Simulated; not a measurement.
Cost and result up the ladder for AlMe2(OAc) (C₄H₉AlO₂) (16 atoms). Total charge 0; singlet. Geometry: PBE-D4/def2-SVP.

```xyz
16

Al   -0.3986    0.7371   -0.1332
C     0.6679    2.3436    0.2173
H     1.6880    2.1033    0.5823
H     0.1887    2.9936    0.9804
H     0.7827    2.9620   -0.6987
C    -2.2613    0.6952   -0.7401
H    -2.6143   -0.3363   -0.9475
H    -2.4049    1.2876   -1.6689
H    -2.9436    1.1297    0.0219
O    -0.0134   -0.6930    1.1461
C     0.6391   -1.2816    0.2076
C     1.3496   -2.5790    0.4418
O     0.6769   -0.6897   -0.9330
H     0.8362   -3.1641    1.2257
H     2.3770   -2.3574    0.7981
H     1.4299   -3.1513   -0.4996
```

The program on 4 threads of Arm Neoverse V2 on a shared host. Times are rough, and most runs start from the orbitals of an earlier one. CAM-B3LYP-D4/def2-TZVP serves as the yardstick here, not as an exact answer. Differences are given only for rows in sets of like size (and for xTB, whose basis is part of the method), since another set adds its own error. Binding counts from free atoms at the same level (Al doublet, C triplet, H doublet, O triplet; other spins of the atoms weren't run), without zero-point energy or a counterpoise term.

B3LYP takes the VWN-RPA correlation. Correlated methods freeze 11 core orbitals. The rows differ in basis, and correlated rows in double-zeta sets carry the largest basis error.

Correlated methods converge slowly with the basis, most of all in double-zeta sets.

```tsv
level	functions	wall time	binding energy per atom (eV)	difference from CAM-B3LYP-D4/def2-TZVP (eV)
HF/6-31G	85	0.4 s	2.86	–
PBE-D4/def2-SVP	147	1.3 s	4.37	–
B3LYP-D4/6-31G	85	1.3 s	4.06	–
PBE0-D4/def2-SVP	147	1.8 s	4.28	–
PBE-D4/def2-TZVP (with forces)	277	3.2 s	4.33	0.08
B3LYP-D4/def2-TZVP	277	4.1 s	4.22	-0.02
MP2/def2-TZVP	277	4.2 s	4.17	-0.08
PBE0-D4/def2-TZVP	277	4.3 s	4.24	0.00
PBE-D4/def2-TZVPD	352	4.4 s	4.32	0.08
CAM-B3LYP-D4/def2-TZVP	277	4.7 s	4.25	0.00
r2SCAN-D4/def2-TZVP	277	6 s	4.26	0.01
PBE0-D4/def2-TZVPD	352	7 s	4.24	0.00
B3LYP-D4/def2-TZVPD	352	7.5 s	4.22	-0.02
CCSD(T)/def2-SVP	147	28 s	4.05	–
```
